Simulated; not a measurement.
Cu(IH)(SMe) (C₄H₇CuN₂S), relaxed as a singlet with RKS r2SCAN-D4/def2-SVP, starting from the GFN2-xTB geometry. Force threshold 0.02 eV/Å.

Start:

Cartesian coordinates in Å:
```
C 0.064 -0.909 -0.225
C -0.457 -2.980 0.479
C -1.165 -2.744 -0.649
C 0.664 3.901 0.387
Cu 0.853 0.833 -0.356
N 0.281 -1.852 0.716
N -0.832 -1.480 -1.057
S 1.804 2.808 -0.533
H 0.915 -1.730 1.490
H -0.422 -3.839 1.116
H -1.861 -3.358 -1.180
H -1.198 -1.024 -1.878
H -0.315 3.903 -0.087
H 1.088 4.902 0.357
H 0.579 3.569 1.419
```

```csv
step,energy (eV),largest force component (eV/Å),SCF passes
1,-62699.0827,1.964,21
2,-62699.1697,0.877,23
3,-62699.1832,0.093,23
4,-62699.1833,0.095,22
5,-62699.1839,0.011,23
```

Force components are those of the run's own axes.

End:

```csv
atom,x (Å),y (Å),z (Å)
C1,0.095,-0.864,-0.233
C2,-0.460,-2.965,0.489
C3,-1.173,-2.725,-0.649
C4,0.659,3.839,0.377
Cu5,0.871,0.832,-0.361
N6,0.292,-1.827,0.712
N7,-0.817,-1.453,-1.057
S8,1.818,2.751,-0.544
H9,0.933,-1.694,1.485
H10,-0.429,-3.835,1.140
H11,-1.887,-3.344,-1.186
H12,-1.176,-0.983,-1.881
H13,-0.347,3.855,-0.072
H14,1.056,4.866,0.345
H15,0.565,3.549,1.436
```

By distances, no bond broke or formed. The bond that changes most is Cu5–S8, from 2.20 to 2.15 Å (atoms count from 1).

No frequencies were taken in this run, so the end may be a saddle point.

It took 16 s on 4 threads of Arm Neoverse V2 on a shared host.
